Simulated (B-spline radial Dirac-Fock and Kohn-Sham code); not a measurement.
**Ionisation energies of radium ions, computed and tabulated**

Level of theory: Dirac-Fock ΔSCF + Breit + QED; a radial atomic solver. Each value is the difference of the configuration-average energies of two neighbouring ions in their tabulated ground configurations. The model has no electron correlation. NIST's values refer to the lowest levels; many for high charge states are themselves semi-empirical or theoretical. Where a p, d or f shell is open in either ion the computed value averages over both j values and all terms, while the table refers to the lowest levels; that difference holds spin-orbit splitting (largest in heavy or highly charged ions), term energies where several electrons share open shells, and correlation, and it can reach 10 % or more.

| ion | configuration | computed (eV) | NIST (eV) | kind | NIST − computed (eV) |
| --- | --- | --- | --- | --- | --- |
| Ra¹³⁺ | [Xe] 4f14 5d7 | 277.5 | 274 ± 3 | theoretical | -3.54 |
| Ra¹⁴⁺ | [Xe] 4f14 5d6 | 301.8 | 299 ± 3 | theoretical | -2.82 |
| Ra¹⁵⁺ | [Xe] 4f14 5d5 | 326.6 | 324 ± 3 | theoretical | -2.58 |
| Ra¹⁶⁺ | [Xe] 4f14 5d4 | 351.8 | 356 ± 3 | theoretical | +4.20 |
| Ra¹⁷⁺ | [Xe] 4f14 5d3 | 377.5 | 382 ± 3 | theoretical | +4.53 |
| Ra¹⁸⁺ | [Xe] 4f14 5d2 | 403.6 | 409 ± 3 | theoretical | +5.41 |
| Ra¹⁹⁺ | [Xe] 4f14 5d1 | 430.1 | 435 ± 4 | theoretical | +4.86 |
| Ra²⁰⁺ | [Xe] 4f14 | 566.4 | 570 ± 30 | theoretical | +3.64 |
| Ra²¹⁺ | [Kr] 4d10 4f14 5s2 5p5 | 596.0 | 600 ± 30 | theoretical | +4.01 |
| Ra²²⁺ | [Kr] 4d10 4f14 5s2 5p4 | 626.0 | 630 ± 30 | theoretical | +4.03 |
| Ra²³⁺ | [Kr] 4d10 4f14 5s2 5p3 | 656.3 | 660 ± 30 | theoretical | +3.70 |
| Ra²⁴⁺ | [Kr] 4d10 4f14 5s2 5p2 | 687.0 | 740 ± 40 | theoretical | +53.02 |
| Ra²⁵⁺ | [Kr] 4d10 4f14 5s2 5p1 | 718.0 | 770 ± 40 | theoretical | +52.00 |
| Ra²⁶⁺ | [Kr] 4d10 4f14 5s2 | 838.4 | 860 ± 40 | theoretical | +21.65 |
| Ra²⁷⁺ | [Kr] 4d10 4f14 5s1 | 873.7 | 900 ± 40 | theoretical | +26.25 |
| Ra²⁸⁺ | [Kr] 4d10 4f14 | 1026.3 | 970 ± 50 | theoretical | -56.27 |

Task: Where in this range is the largest relative jump, and why?

Result: From Ra¹⁹⁺ (430.1 eV) to Ra²⁰⁺ (566.4 eV), a factor of 1.32. The configuration goes from [Xe] 4f14 5d1 to [Xe] 4f14, so the next electron comes out of a deeper subshell.
